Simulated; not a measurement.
The numbers below are computed, except where a source is named.
Species: the fluorine ion F5+. Configuration: [He] 2s2 (the NIST ground configuration). Code: a radial shooting solver on a logarithmic mesh with Libxc functionals. Model: scalar-relativistic Kohn-Sham, PBE, spin-polarised, spherical densities, point nucleus.

Normalised radial functions P(r) = r R(r), r in bohr:

r             2s      2p
0.01353   0.1846  0.0055
0.01489   0.2006  0.0067
0.01639   0.2177  0.0080
0.01819   0.2375  0.0098
0.02002   0.2570  0.0117
0.02204   0.2775  0.0141
0.02445   0.3009  0.0171
0.02691   0.3235  0.0205
0.02963   0.3470  0.0246
0.03261   0.3711  0.0294
0.03618   0.3978  0.0356
0.03983   0.4225  0.0424
0.04384   0.4471  0.0505
0.04865   0.4729  0.0608
0.05355   0.4956  0.0721
0.05895   0.5164  0.0854
0.06541   0.5359  0.1022
0.072     0.5504  0.1203
0.07925   0.5604  0.1413
0.08724   0.5649  0.1655
0.0968    0.5622  0.1957
0.1066    0.5515  0.2276
0.1173    0.5315  0.2638
0.1301    0.4981  0.3080
0.1433    0.4551  0.3537
0.1577    0.3993  0.4043
0.175     0.3236  0.4644
0.1926    0.2393  0.5246
0.212     0.1411  0.5889
0.2334    0.0296  0.6566
0.259    -0.1046  0.7325
0.285    -0.2386  0.8035
0.3138   -0.3793  0.8736
0.3482   -0.5348  0.9459
0.3832   -0.6763  1.0069
0.4218   -0.8106  1.0601
0.4681   -0.9421  1.1060
0.5152   -1.0438  1.1342
0.5672   -1.1205  1.1454
0.6243   -1.1673  1.1372
0.6927   -1.1802  1.1043
0.7625   -1.1556  1.0515
0.8394   -1.0974  0.9785
0.9314   -1.0011  0.8797
1.025    -0.8882  0.7750
1.128    -0.7608  0.6627
1.252    -0.6166  0.5394
1.378    -0.4870  0.4298
1.517    -0.3681  0.3293
1.67     -0.2650  0.2416
1.853    -0.1749  0.1635
2.04     -0.1121  0.1078
2.245    -0.0674  0.0670
2.491    -0.0359  0.0372
2.743    -0.0185  0.0200

2s: eigenvalue -144.17 eV, 1 radial node at r = 0.239 bohr, <r> = 0.804 bohr, 90 % of the charge inside 1.24 bohr. 2p (empty): eigenvalue -128.28 eV, 0 radial nodes, <r> = 0.727 bohr, 90 % of the charge inside 1.18 bohr.

The run behind this needed 0.11 s on one thread (processor not recorded).
